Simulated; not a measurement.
Valence configurations of Np (all share [Rn]). Calculated with a radial shooting solver on a logarithmic mesh with Libxc functionals: Dirac Kohn-Sham, PBEsol, spin-unpolarised, spherical densities, finite nucleus; open shells fill j = l - 1/2 first; Fermi nuclear charge, rms radius 5.7436 fm. Energies are relative to 5f4 6d1 7s2; eigenvalues in eV.

| valence | E (eV) | e(5f5/2) | e(6d3/2) | e(7p1/2) | e(7s1/2) |
|---|---|---|---|---|---|
| 5f4 6d1 7s2 | 0.000 | -4.326 | -2.498 | - | -4.263 |
| 5f4.5 6d1 7s1.5 | 0.358 | -2.429 | -1.838 | - | -3.882 |
| 5f4 6d1.5 7s1.5 | 0.907 | -3.826 | -2.203 | - | -4.065 |
| 5f4 7s2 7p1 | 1.296 | -6.519 | - | -2.316 | -5.315 |
| 5f4 6d2 7s1 | 1.860 | -3.381 | -1.944 | - | -3.888 |
| 5f4.5 6d1 7s0.5 7p1 | 2.918 | -3.438 | -2.615 | -1.895 | -4.499 |
| 5f3 6d2 7s2 | 2.980 | -7.482 | -3.306 | - | -4.604 |
| 5f4 6d3 | 3.871 | -2.660 | -1.538 | - | - |
| 5f3 6d1 7s2 7p1 | 5.010 | -9.827 | -4.898 | -2.457 | -5.690 |
| 5f3 7s2 7p2 | 7.879 | -12.224 | - | -3.164 | -6.699 |

NIST lists [Rn] 5f4 6d1 7s2 as the ground configuration; this level of theory agrees among the configurations tried. The energies are those of spherical spin-averaged densities, not of single terms.

Run times: 10 timed runs behind this needed 0.25 to 0.3 s of wall time each (median 0.28 s), on one thread (processor not recorded).
